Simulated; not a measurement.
Reactions of C2H8OSeSn, SMILES `C[O][SnH]([CH3])[SeH]`.

Gas-phase electronic energies from the program, PBE0-D4/def2-TZVP geometries. CCSD(T)/CBS is the MP2 limit (def2-TZVPP, def2-QZVPP) plus CCSD(T) − MP2 in def2-TZVPP, frozen cores. This one scheme is used for every species. Functionals use def2-TZVPP. Triplets are unrestricted, without spin–orbit coupling. Elements past krypton have def2 core potentials. For In, Se, Sn outer-core shells are correlated without core-valence functions, which leaves a few kJ/mol of doubt a bond. Scalar relativity is left out up to krypton. Each species was taken in one conformer, which may not be the lowest. Close contacts that the SMILES don't draw, and that count in the energies: F···In 2.52 Å in `[F][In]([F])[O]CC(F)(F)F`.

| reaction | CCSD/CBS(def2) (kcal/mol) | r2SCAN-D4 (kcal/mol) | PBE0-D4 (kcal/mol) |
| --- | --- | --- | --- |
| `C[O][SnH]([CH3])[SeH]` + `N=C([SiH3])S` → `C[O][SnH]([CH3])[SH]` + `N=C([SiH3])[SeH]` | 5.1 | 5.1 | 5.1 |
| `C[O][SnH]([CH3])[SeH]` + `[CH3][AlH][C](=N)O` → `[CH3][AlH][C](=N)[SeH]` + `C[O][SnH]([CH3])[OH]` | 17.5 | 17.5 | 19.6 |
| `C[O][SnH]([CH3])[SeH]` + `C=CCC` → `C=C[CH2][SnH]([CH3])[O]C` + `C[SeH]` | 26.7 | 26.4 | 26.5 |
| `C[O][SnH]([CH3])[SeH]` + `OCC(F)(F)F` → `C[O][SnH]([CH3])[O]CC(F)(F)F` + H₂Se | 12.3 | 12.1 | 14.1 |
| `C[O][SnH]([CH3])[SeH]` + propene → `C=C[CH2][SnH]([CH3])[O]C` + H₂Se | 25.1 | 25.4 | 25.3 |
| `C[O][SnH]([CH3])[SeH]` + NH₃ → `C[O][SnH]([CH3])[NH2]` + H₂Se | 21.6 | 21.8 | 22.5 |
| `C[O][SnH]([CH3])[SeH]` → `[CH2]` (triplet) + `C[O][SnH2][SeH]` | 111.2 | 107.3 | 111.7 |
| `C[O][SnH]([CH3])[SeH]` + H₂S → `C[O][SnH]([CH3])[SH]` + H₂Se | 4.9 | 4.0 | 4.2 |
| `C[O][SnH]([CH3])[SeH]` → `C[O][Sn][CH3]` + H₂Se | 26.3 | 25.4 | 26.1 |
| `C[O][SnH]([CH3])[SeH]` + `[F][In]([F])[O]CC(F)(F)F` → `C[O][SnH]([CH3])[O]CC(F)(F)F` + `[F][In]([F])[SeH]` | -8.8 | -9.2 | -9.9 |

(1) Give the CCSD(T)/CBS values in the same order. (Best estimate.)

Largest T1 diagnostic: 0.017, for `C[O][Sn][CH3]`.

Results:

(1) The program gave: 4.9, 16.6, 26.0, 11.9, 24.6, 21.6, 114.1, 4.8, 26.9, -8.4 kcal/mol.

Wall times of runs on species here (3 to 19 atoms): PBE0-D4/def2-TZVPP single point (22 runs), 0.25 to 47 s each on 2 to 6 threads, plus one NVIDIA H100 GPU for 7 of the runs; PBE0-D4/def2-TZVP vibrational analysis (13 runs), 1.9 s to 7.6 min each on 2 to 4 threads, plus one NVIDIA H100 GPU for 2 of the runs. They ran on various AMD EPYC, Arm Neoverse and Intel Xeon processors (where recorded). Some hosts and some GPUs were shared with other jobs. The program was a development build.
